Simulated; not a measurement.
Strength of the Al–C bond: C2H7AlO2 → CH4AlO2 + CH3

Species: C2H7AlO2 `C[O][Al]([CH3])[OH]`, singlet; CH4AlO2 `C[O][Al][OH]`, doublet; CH3 (methyl radical) `[CH3]`, doublet. 

Shapes, held fixed at every level: PBE0-D4/def2-TZVP. Flexible molecules stand in one conformer, not always the lowest. Programs: an electronic-structure code. The zero-point and thermal change to 298 K, harmonic and unscaled (PBE0-D4/def2-TZVP), is -13.0 kJ/mol.

```json
{"level": "PBE-D4/def2-TZVPP", "kind": "GGA", "ΔH(298 K) (kJ/mol)": "+339.1", "less CCSD(T)/CBS estimate": "-17.9", "core time (sum over the molecules)": "14 s"}
{"level": "r2SCAN-D4/def2-TZVPP", "kind": "meta-GGA", "ΔH(298 K) (kJ/mol)": "+325.7", "less CCSD(T)/CBS estimate": "-31.3", "core time (sum over the molecules)": "25 s"}
{"level": "B3LYP-D4/def2-TZVPP", "kind": "global hybrid", "ΔH(298 K) (kJ/mol)": "+337.3", "less CCSD(T)/CBS estimate": "-19.7", "core time (sum over the molecules)": "23 s"}
{"level": "B2PLYP/def2-TZVPP", "kind": "double hybrid", "ΔH(298 K) (kJ/mol)": "+339.7", "less CCSD(T)/CBS estimate": "-17.3", "core time (sum over the molecules)": "27 s"}
{"level": "MP2/def2-SVP", "kind": "perturbation theory", "ΔH(298 K) (kJ/mol)": "+350.9", "less CCSD(T)/CBS estimate": "-6.1", "core time (sum over the molecules)": "–"}
{"level": "MP2/def2-TZVPP", "kind": "perturbation theory", "ΔH(298 K) (kJ/mol)": "+355.0", "less CCSD(T)/CBS estimate": "-2.0", "core time (sum over the molecules)": "–"}
{"level": "CCSD(T)/def2-SVP", "kind": "coupled cluster or CI", "ΔH(298 K) (kJ/mol)": "+343.8", "less CCSD(T)/CBS estimate": "-13.2", "core time (sum over the molecules)": "27 s"}
{"level": "CCSD(T)/CBS estimate", "kind": "coupled cluster or CI", "ΔH(298 K) (kJ/mol)": "+357.0", "less CCSD(T)/CBS estimate": "0.0", "core time (sum over the molecules)": "12 min"}
```

The highest level, CCSD(T)/CBS estimate, gives ΔH(298 K) = +357.0 kJ/mol; the levels span +325.7 to +357.0. The column of differences is taken from that level and isn't an error. No measured value is set beside it here. Open shells run unrestricted unless RO is named. The CBS estimate extrapolates MP2 from def2-TZVPP and def2-QZVPP and adds CCSD(T) − MP2 in the triple-zeta set, cores frozen. Core time is wall time times threads, on shared x86 and Arm servers, and rough.

Time and hardware: 21 of the runs behind this (inputs of 4 to 12 atoms) took 0.4 s to 2.4 min of wall time each (median 2.1 s), on 2 to 4 threads of Arm Neoverse V2 (where recorded). Among them: PBE-D4/def2-TZVPP single point (3 runs), 0.45 to 2 s each; B3LYP-D4/def2-TZVPP single point (3 runs), 0.45 to 3.6 s each; CCSD(T)/def2-SVP single point (3 runs), 0.4 to 4.5 s each; r2SCAN-D4/def2-TZVPP single point (3 runs), 0.9 to 3.8 s each; PBE0-D4/def2-TZVP vibrational analysis (3 runs), 3.1 s to 2.2 min each; CCSD(T)/def2-TZVPP single point (3 runs), 1.1 s to 2.4 min each. This isn't a like-for-like benchmark. Some hosts were shared, and the program was a development build.
